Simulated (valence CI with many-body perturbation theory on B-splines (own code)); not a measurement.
## Rf XCIX: what each term of the Hamiltonian does

Computed by relativistic CI+MBPT: four valence electrons over a frozen Dirac-Fock core [He], a basis of 11 s, 11 p, 9 d, 7 f, 5 g, 2 h, 1 i functions for each j, with the one-electron correlation potential Σ1, the two-electron term Σ2, the three-electron term Σ3, Breit, model QED; selected CI, second order for the rest (own B-spline code, finite nucleus).

No measured spectrum was set against this ion. As an estimate, large intervals hold to a few tenths of a per cent, small ones and those within an open d or f shell to about a per cent.

Each rung adds one term. CI alone is the Dirac-Coulomb CI over the frozen core; QED comes last and gives the full result, which names the levels. Energies are above (2s^2 2p1/2^2) J=0 on the same rung, in × 10³ cm⁻¹.

Levels are named by their leading jj configuration (3d3/2^4 stands for four electrons in 3d with j = 3/2), which in mixed levels can hold well under half, so a name can repeat and another be missing. Letters in brackets count levels of one name in rising energy.

| Level | CI alone |
| --- | --- |
| (2s^2 2p1/2 2p3/2) J=1 | 61036 |
| (2s^2 2p1/2 2p3/2) J=2 | 61330 |
| (2s 2p1/2^2 2p3/2) J=2 | 65437 |
| (2s 2p1/2^2 2p3/2) J=1 | 66515 |
| (2s^2 2p3/2^2) J=2 | 122870 |
| (2s^2 2p3/2^2) J=0 | 123514 |
| (2s 2p1/2 2p3/2^2) J=2 [a] | 126162 |
| (2s 2p1/2 2p3/2^2) J=3 | 126832 |
| (2s 2p1/2 2p3/2^2) J=0 | 127369 |
| (2s 2p1/2 2p3/2^2) J=2 [b] | 127979 |
| (2s 2p1/2 2p3/2^2) J=1 [a] | 127811 |
| (2s 2p1/2 2p3/2^2) J=1 [b] | 127874 |
| (2p1/2^2 2p3/2^2) J=2 | 132414 |
| (2p1/2^2 2p3/2^2) J=0 | 133068 |
| (2s 2p3/2^3) J=2 | 188768 |
| (2s 2p3/2^3) J=1 | 189844 |

What do these energies become with core correlation, Breit and QED?

(2s^2 2p1/2 2p3/2) J=1 60231 (-805.78); (2s^2 2p1/2 2p3/2) J=2 60332 (-997.37); (2s 2p1/2^2 2p3/2) J=2 64551 (-886.25); (2s 2p1/2^2 2p3/2) J=1 65729 (-786.42); (2s^2 2p3/2^2) J=2 121264 (-1605.7); (2s^2 2p3/2^2) J=0 122125 (-1389.3); (2s 2p1/2 2p3/2^2) J=2 [a] 124558 (-1603.7); (2s 2p1/2 2p3/2^2) J=3 124896 (-1936.0); (2s 2p1/2 2p3/2^2) J=0 125959 (-1410.5); (2s 2p1/2 2p3/2^2) J=2 [b] 126236 (-1742.5); (2s 2p1/2 2p3/2^2) J=1 [a] 126237 (-1573.7); (2s 2p1/2 2p3/2^2) J=1 [b] 126300 (-1574.0); (2p1/2^2 2p3/2^2) J=2 130809 (-1605.5); (2p1/2^2 2p3/2^2) J=0 131680 (-1387.8); (2s 2p3/2^3) J=2 186444 (-2323.8); (2s 2p3/2^3) J=1 187618 (-2226.0).

How does the ionisation energy move along the ladder, and which term matters most?

CI alone 42819, + Σ1 42820, + Σ2 42820, + Σ3 42820, + Breit 42671, + QED 42658 eV. The largest step is Breit, -149 eV. NIST lists 42700 ± 500 eV (theoretical).

Timing: the calculation behind this took 2.7 min of wall time on one thread of Arm Neoverse V1. The host was shared with other jobs, which can slow a run.
